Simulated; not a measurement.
Values are calculated unless marked as measured or tabulated.
Ir7+, 70 electrons, occupied as [Xe] 4f14 5d2 (the NIST ground configuration).

Level of theory: non-relativistic Kohn-Sham, PBE, spin-polarised, spherical densities, point nucleus; open shells are filled with parallel spins first (spin-orbit coupling, left out, can overturn this in heavy ions); relativity is left out, which matters for an element this heavy (a radial shooting solver on a logarithmic mesh with Libxc functionals).

Energy parts (Ry):
| part | energy |
|---|---|
| total | -33595.9440 |
| kinetic | 33587.9879 |
| electron-nucleus | -79481.2148 |
| Hartree | 12945.3836 |
| exchange-correlation | -648.1007 |

Orbitals (lengths in bohr, moments of r in powers of bohr; r(max) is where P^2 peaks):
[
 {"orbital": "1s up", "occ.": "1", "eigenvalue (Ry)": "-5098.687", "<r^4>": "6.731e-07", "r(max)": "0.01305"},
 {"orbital": "1s down", "occ.": "1", "eigenvalue (Ry)": "-5098.687", "<r^4>": "6.731e-07", "r(max)": "0.01305"},
 {"orbital": "2s up", "occ.": "1", "eigenvalue (Ry)": "-852.3112", "<r^4>": "0.0001089", "r(max)": "0.07100"},
 {"orbital": "2s down", "occ.": "1", "eigenvalue (Ry)": "-852.2953", "<r^4>": "0.0001089", "r(max)": "0.07100"},
 {"orbital": "2p up", "occ.": "3", "eigenvalue (Ry)": "-818.7787", "<r^4>": "0.00006834", "r(max)": "0.05509"},
 {"orbital": "2p down", "occ.": "3", "eigenvalue (Ry)": "-818.7667", "<r^4>": "0.00006834", "r(max)": "0.05509"},
 {"orbital": "3s up", "occ.": "1", "eigenvalue (Ry)": "-203.4052", "<r^4>": "0.003741", "r(max)": "0.1944"},
 {"orbital": "3s down", "occ.": "1", "eigenvalue (Ry)": "-203.3994", "<r^4>": "0.003741", "r(max)": "0.1944"},
 {"orbital": "3p up", "occ.": "3", "eigenvalue (Ry)": "-187.7046", "<r^4>": "0.003320", "r(max)": "0.1830"},
 {"orbital": "3p down", "occ.": "3", "eigenvalue (Ry)": "-187.6985", "<r^4>": "0.003320", "r(max)": "0.1830"},
 {"orbital": "3d up", "occ.": "5", "eigenvalue (Ry)": "-158.4334", "<r^4>": "0.002228", "r(max)": "0.1440"},
 {"orbital": "3d down", "occ.": "5", "eigenvalue (Ry)": "-158.4229", "<r^4>": "0.002228", "r(max)": "0.1440"},
 {"orbital": "4s up", "occ.": "1", "eigenvalue (Ry)": "-48.08150", "<r^4>": "0.08497", "r(max)": "0.4351"},
 {"orbital": "4s down", "occ.": "1", "eigenvalue (Ry)": "-48.06952", "<r^4>": "0.08491", "r(max)": "0.4351"},
 {"orbital": "4p up", "occ.": "3", "eigenvalue (Ry)": "-41.38982", "<r^4>": "0.09249", "r(max)": "0.4349"},
 {"orbital": "4p down", "occ.": "3", "eigenvalue (Ry)": "-41.37694", "<r^4>": "0.09239", "r(max)": "0.4349"},
 {"orbital": "4d up", "occ.": "5", "eigenvalue (Ry)": "-29.12993", "<r^4>": "0.1127", "r(max)": "0.4288"},
 {"orbital": "4d down", "occ.": "5", "eigenvalue (Ry)": "-29.11397", "<r^4>": "0.1124", "r(max)": "0.4289"},
 {"orbital": "4f up", "occ.": "7", "eigenvalue (Ry)": "-12.84438", "<r^4>": "0.2147", "r(max)": "0.3888"},
 {"orbital": "4f down", "occ.": "7", "eigenvalue (Ry)": "-12.82080", "<r^4>": "0.2109", "r(max)": "0.3888"},
 {"orbital": "5s up", "occ.": "1", "eigenvalue (Ry)": "-12.94195", "<r^4>": "2.097", "r(max)": "0.9686"},
 {"orbital": "5s down", "occ.": "1", "eigenvalue (Ry)": "-12.80930", "<r^4>": "2.078", "r(max)": "0.9656"},
 {"orbital": "5p up", "occ.": "3", "eigenvalue (Ry)": "-10.78585", "<r^4>": "2.818", "r(max)": "1.024"},
 {"orbital": "5p down", "occ.": "3", "eigenvalue (Ry)": "-10.64291", "<r^4>": "2.804", "r(max)": "1.021"},
 {"orbital": "5d up", "occ.": "2", "eigenvalue (Ry)": "-7.26486", "<r^4>": "5.940", "r(max)": "1.183"},
 {"orbital": "5d down", "occ.": "0", "eigenvalue (Ry)": "-7.11134", "<r^4>": "6.007", "r(max)": "1.179"}
]

The highest occupied level is 5d up at -98.843 eV. Spin moment in Bohr magnetons: 2. Virial ratio -V/T = 2.00024. For comparison, the ionisation energy in NIST's Atomic Spectra Database is 105 eV (theoretical). In exact Kohn-Sham theory the highest level is minus the ionisation energy, but local and semilocal functionals leave it too shallow, through self-interaction and a potential that decays too fast; potentials with the right tail come closer. The density falls to 0.001 e/bohr^3 at r = 2.67 bohr. The electron density at the nucleus is 3.273e+05 e/bohr^3. Summed over all electrons, <r^2> = 24.77 bohr^2, which gives a Langevin (diamagnetic) susceptibility term of -19.6 x 10^-6 cm^3/mol. The spin density at the nucleus is -2.194 e/bohr^3 (1s -0.028, 2s -0.198, 3s -0.137, 4s 0.222, 5s -2.053).

Timing: the calculation behind this needed 0.29 s of wall time on one thread (processor not recorded).
